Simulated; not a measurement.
Reactions of `C[O][Al]([NH2])[Cl]`.

Computed with an electronic-structure code on PBE0-D4/def2-TZVP structures; ΔE is electronic, products minus reactants. CCSD(T)/CBS is the MP2 limit (def2-TZVPP, def2-QZVPP) plus CCSD(T) − MP2 in def2-TZVPP, frozen cores. This one scheme is used for every species, atoms too. No spin–orbit coupling; open shells (•) take unrestricted orbitals. Spin–orbit coupling would lower the free atoms: a little for Cl. Bonds to Br, Ga, Sc are less sure, by a few kJ/mol each and by 10 to 20 or more in all where they break to atoms, as the def2 sets lack core-valence functions. Scalar relativity is left out up to krypton. One conformer a species, not always the lowest.

(1) Order these by ΔE at CCSD(T)/CBS, lowest first. (An estimate is asked.)
A. `C[O][Al]([NH2])[Cl]` + `[OH][Ga]([OH])[Br]` → `[NH2][Al]([Cl])[Br]` + `C[O][Ga]([OH])[OH]`
B. `C[O][Al]([NH2])[Cl]` + `[OH][Sc]([F])[F]` → `C[O][Al]([F])[Cl]` + `[NH2][Sc]([OH])[F]`
C. `C[O][Al]([NH2])[Cl]` → `C[O][Al][NH2]`• + Cl•
D. `C[O][Al]([NH2])[Cl]` → `[NH2][Al][Cl]`• + `C[O]`•
E. `C[O][Al]([NH2])[Cl]` + HCl → `[NH2][Al]([Cl])[Cl]` + CH₃OH
F. `C[O][Al]([NH2])[Cl]` + H₂O → `C[O][Al]([OH])[Cl]` + NH₃
G. `C[O][Al]([NH2])[Cl]` + `O[Si](F)(F)[SiH3]` → `C[O][Al]([OH])[Cl]` + `N[Si](F)(F)[SiH3]`
H. `C[O][Al]([NH2])[Cl]` + SiH₄ → `C[O][Al]([NH2])[SiH3]` + HCl

Largest T1 diagnostic: 0.019, for `C[O]`•.

Results:

(1) F (-9.4 kcal/mol), E (-7.1 kcal/mol), G (+1.6 kcal/mol), B (+7.4 kcal/mol), A (+10.4 kcal/mol), H (+38.0 kcal/mol), D (+121.0 kcal/mol), C (+124.0 kcal/mol).

Wall-clock times of runs on species here (2 to 13 atoms): PBE0-D4/def2-TZVPP single point (20 runs), 0.2 to 4.5 s each on 2 to 4 threads; PBE0-D4/def2-TZVP vibrational analysis (18 runs), 0.8 s to 2.8 min each on 2 to 4 threads, plus one NVIDIA H100 GPU for one of the runs. They ran on various AMD EPYC, Arm Neoverse and Intel Xeon processors (where recorded). Some hosts and some GPUs were shared, and the program was a development build.
